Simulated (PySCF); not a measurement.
(E)-3-chloropent-3-en-1-yne (C₅H₅Cl), SMILES C(#C)/C(Cl)=C\C. Heavy atoms are numbered as in [CH:1]#[C:2]/[C:3]([Cl:4])=[CH:5]\[CH3:6]. Hydrogens are named by the atom that carries them.

Geometry: B3LYP-D3(BJ)/def2-SVP.

Level of theory: PBE/def2-TZVP run with PySCF.

ESP charges are fitted to the potential on shells at 1.4 to 2.0 van der Waals radii. Atomic charges (e), one atom of each kind:

```json
[
 {"atom": "C1 (CH)", "IAO": "-0.21", "ESP fit": "-0.60", "Löwdin": "-0.07", "Mulliken": "-0.12", "meta-Löwdin": "-0.19"},
 {"atom": "C2", "IAO": "-0.03", "ESP fit": "0.38", "Löwdin": "-0.11", "Mulliken": "0.06", "meta-Löwdin": "-0.03"},
 {"atom": "C3", "IAO": "-0.03", "ESP fit": "-0.31", "Löwdin": "-0.44", "Mulliken": "-0.02", "meta-Löwdin": "-0.01"},
 {"atom": "Cl4", "IAO": "-0.03", "ESP fit": "-0.05", "Löwdin": "0.39", "Mulliken": "-0.11", "meta-Löwdin": "-0.05"},
 {"atom": "C5 (CH)", "IAO": "-0.12", "ESP fit": "0.18", "Löwdin": "-0.17", "Mulliken": "-0.16", "meta-Löwdin": "-0.09"},
 {"atom": "C6 (CH3)", "IAO": "-0.43", "ESP fit": "-0.47", "Löwdin": "-0.29", "Mulliken": "-0.33", "meta-Löwdin": "-0.35"},
 {"atom": "H on C1", "IAO": "0.21", "ESP fit": "0.35", "Löwdin": "0.13", "Mulliken": "0.17", "meta-Löwdin": "0.18"},
 {"atom": "H on C5", "IAO": "0.16", "ESP fit": "0.08", "Löwdin": "0.15", "Mulliken": "0.13", "meta-Löwdin": "0.13"},
 {"atom": "H on C6", "IAO": "0.16", "ESP fit": "0.15", "Löwdin": "0.14", "Mulliken": "0.14", "meta-Löwdin": "0.13"}
]
```

Computed Mayer and Wiberg (Löwdin basis) orders of the bonds:
```json
[
 {"bond": "C1–C2", "Mayer": "2.60", "Wiberg": "2.86"},
 {"bond": "C2–C3", "Mayer": "1.18", "Wiberg": "1.34"},
 {"bond": "C3–Cl4", "Mayer": "1.00", "Wiberg": "1.59"},
 {"bond": "C3–C5", "Mayer": "1.79", "Wiberg": "1.87"},
 {"bond": "C5–C6", "Mayer": "1.00", "Wiberg": "1.32"}
]
```
